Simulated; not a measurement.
Results of a calculation; reference values are marked as such.
All-electron atom: neutral livermorium in [Rn] 5f14 6d9.5 7s2 7p4.5 (fractional occupations, a model configuration). Code: a radial shooting solver on a logarithmic mesh with Libxc functionals. Model: Dirac Kohn-Sham, OLYP, spin-unpolarised, spherical densities, finite nucleus; open shells fill j = l - 1/2 first; Fermi nuclear charge, rms radius 6.12 fm (estimated from 0.836 A^(1/3) + 0.57 fm).

Normalised radial functions P(r) = r R(r) (large component), r in bohr:

r,6p3/2,6d3/2,6d5/2
0.0004332,0.0009,0.0000,0.0000
0.0005966,0.0016,0.0001,0.0000
0.0008282,0.0028,0.0001,0.0000
0.001141,0.0049,0.0002,0.0000
0.001571,0.0085,0.0004,0.0001
0.00218,0.0149,0.0007,0.0002
0.003003,0.0253,0.0014,0.0004
0.004135,0.0421,0.0027,0.0011
0.00574,0.0691,0.0055,0.0026
0.007905,0.1075,0.0110,0.0060
0.01089,0.1582,0.0219,0.0135
0.01511,0.2150,0.0434,0.0295
0.02081,0.2529,0.0806,0.0597
0.02889,0.2303,0.1410,0.1126
0.03979,0.1019,0.2158,0.1845
0.05479,-0.1271,0.2725,0.2506
0.07606,-0.3268,0.2359,0.2427
0.1047,-0.2443,0.0380,0.0820
0.1442,0.1699,-0.2544,-0.1989
0.2002,0.4643,-0.3552,-0.3490
0.2758,0.0677,-0.0137,-0.0817
0.3798,-0.5891,0.4657,0.3973
0.5272,-0.3829,0.3930,0.4310
0.726,0.6116,-0.3117,-0.1863
0.9998,1.1618,-0.9267,-0.8325
1.388,0.8382,-0.9385,-0.9435
1.911,0.3203,-0.5594,-0.6196
2.632,0.0648,-0.2131,-0.2645
3.654,0.0058,-0.0479,-0.0693
5.032,0.0002,-0.0061,-0.0108
6.929,0.0000,-0.0004,-0.0009
9.619,0.0000,0.0000,0.0000

6p3/2: eigenvalue -82.803 eV, 4 radial nodes at r = 0.0464, 0.129, 0.284, 0.602 bohr, <r> = 1.10 bohr, 90 % of the charge inside 1.56 bohr. 6d3/2: eigenvalue -30.096 eV, 3 radial nodes at r = 0.109, 0.278, 0.641 bohr, <r> = 1.35 bohr, 90 % of the charge inside 1.97 bohr. 6d5/2: eigenvalue -24.395 eV, 3 radial nodes at r = 0.116, 0.291, 0.671 bohr, <r> = 1.44 bohr, 90 % of the charge inside 2.12 bohr.

The run behind this took 0.22 s of wall time on one thread (processor not recorded).
